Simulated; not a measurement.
Values are calculated unless marked as measured or tabulated.
Kinetic energies: the exact non-interacting value of the Kohn-Sham orbitals and orbital-free approximations, as 100 (|E| - |E exact|)/|E exact|, negative where the magnitude is too small. Species: Be [He] 2s2; Cn [Rn] 5f14 6d10 7s2; Hs2+ [Rn] 5f14 6d5 7s1. Code: a radial shooting solver on a logarithmic mesh with Libxc functionals. Model: non-relativistic Kohn-Sham, exchange-only B88, spin-polarised, spherical densities, point nucleus. Every spin shell is full or empty, so the densities are truly spherical. Functionals are evaluated on that one density, not self-consistently.

exact (hartree): Be 14.5664; Cn 40937.9; Hs2+ 37553.5
Thomas-Fermi: Be -10.23; Cn -4.13; Hs2+ -4.18
von Weizsacker: Be -6.41; Cn -68.40; Hs2+ -68.01
TF + vW: Be +83.36; Cn +27.46; Hs2+ +27.81
TF + vW/5: Be +8.49; Cn +2.19; Hs2+ +2.22
LC94: Be +0.13; Cn +0.04; Hs2+ +0.04
APBEK: Be +0.14; Cn +0.05; Hs2+ +0.06
revAPBEK: Be +0.96; Cn +0.17; Hs2+ +0.17
Perdew 92: Be +0.19; Cn -0.61; Hs2+ -0.62
Thakkar: Be +0.37; Cn -0.86; Hs2+ -0.85
Pearson: Be -4.16; Cn -0.74; Hs2+ -0.74
LKT: Be +54.37; Cn +14.03; Hs2+ +14.23
DePristo-Kress: Be -1.35; Cn -0.20; Hs2+ -0.19
Ernzerhof: Be +2.27; Cn -0.45; Hs2+ -0.44

Timing: 3 timed runs behind this took 0.13 to 0.53 s of wall time each, on one thread (processor not recorded).
